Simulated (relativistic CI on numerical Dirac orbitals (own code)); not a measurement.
**Judd-Ofelt analysis for Es⁶⁺**

Calculated at this level of theory: Dirac-Coulomb-Breit CI, KLI orbitals optimised for each configuration, model QED (radiative potential, 1s self-energy scaled to tabulated hydrogen-like ionisation energies), valence Slater integrals scaled by 0.85 (own radial code, finite nucleus).

Configuration 5f⁷ alone, in intermediate coupling. Take Ω₂ = 7.72, Ω₄ = 4.34, Ω₆ = 2.37 (10⁻²⁰ cm²) and refractive index n = 1.54 as given. A_ED = 64π⁴e²ν³ n(n² + 2)²/[27h(2J + 1)] Σ Ω_λ |U^λ|², in Gaussian units with ν in cm⁻¹, and A_MD is n³ times the free-ion magnetic-dipole rate; a dash marks a rate that is forbidden or under 2 % of the level's free-ion decay.

Emitting level ⁴D°7/2 at 38325 cm⁻¹ (radiative decay alone: multiphonon quenching in a host is left out, and the level can lie too high or too low):

| To | ν (cm⁻¹) | U² squared | U⁴ squared | U⁶ squared | Free-ion A(M1) (s⁻¹) |
| --- | --- | --- | --- | --- | --- |
| ⁸S°7/2 | 38325 | 0.0331 | 0.0096 | 0.0000 | 69.3 |
| ⁴D°7/2 | 17970 | 0.1555 | 0.0262 | 0.0140 | 9.08 |
| ⁶P°5/2 | 11432 | 0.0001 | 0.1312 | 0.0287 | 6.59 |
| ⁶I°7/2 | 10093 | 0.0114 | 0.0102 | 0.0000 | - |
| ⁶I°9/2 | 8842 | 0.0009 | 0.1099 | 0.0427 | 6.53 |
| ⁶P°3/2 | 7658 | 0.1590 | 0.0904 | 0.0000 | - |
| ⁶I°17/2 | 6257 | 0.0000 | 0.0000 | 0.0469 | - |
| ⁶I°11/2 | 5104 | 0.0517 | 0.0333 | 0.2032 | - |
| ⁶I°13/2 | 3647 | 0.0000 | 0.0021 | 0.3700 | - |
| ⁶I°15/2 | 2913 | 0.0000 | 0.2037 | 0.2946 | - |
| ⁶D°9/2 | 2787 | 0.0245 | 0.0228 | 0.0092 | - |

Problem. Give the rates, branching ratios and the radiative lifetime.

Solution. The rates are:

```
     To  λ (nm)  A_ED (s⁻¹)  A_MD (s⁻¹)  β (%)
 ⁸S°7/2     261        4960         253   62.5
 ⁴D°7/2     556        2310        33.2   28.1
 ⁶P°5/2     875         282        24.1    3.7
 ⁶I°7/2     991        40.2           0    0.5
 ⁶I°9/2    1131         120        23.8    1.7
 ⁶P°3/2    1306         215           0    2.6
⁶I°17/2    1598        8.06           0    0.1
⁶I°11/2    1959        40.3           0    0.5
⁶I°13/2    2742        12.7           0    0.2
⁶I°15/2    3433        11.6           0    0.1
 ⁶D°9/2    3589        1.98           0    0.0
```

τ_rad = 1.20e-04 s. Computed level positions enter as ν³, so measured ones would change the rates. For the strongest line (261 nm) and an assumed effective width Δλ = 2 nm (300 cm⁻¹), the Füchtbauer-Ladenburg formula σ = λ⁴A/(8πcn²Δλ) gives a peak emission cross-section of 0.66 × 10⁻²⁰ cm².

The calculation behind this took 0.52 s of wall time on one thread (processor not recorded).
